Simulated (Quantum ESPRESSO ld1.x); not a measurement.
Problem. Po78+, 6 electrons, occupied as [He] 2s2 2p2. Calculated with ld1.x of Quantum ESPRESSO 7.5: Dirac Kohn-Sham, BLYP, spin-unpolarised, spherical densities, point nucleus; open shells are shared between the two j in proportion to 2j + 1. Some entries of the table are withheld. Estimate them.

orbital      occ.  eigenvalue (hartree)  <r^2> (bohr^2)  r(max) (bohr)
1s1/2           2              -3773.25             (1)         0.0094
2s1/2           2              -924.253        0.004693          0.054
2p1/2    0.666667              -910.927        0.003241            (2)
2p3/2     1.33333              -812.711        0.004279            (3)

Solution. 
(1) 1s1/2 <r^2> (bohr^2): 0.0003331
(2) 2p1/2 r(max) (bohr): 0.040
(3) 2p3/2 r(max) (bohr): 0.047

Cost: the run behind this needed 0.85 s of wall time on one thread (processor not recorded).
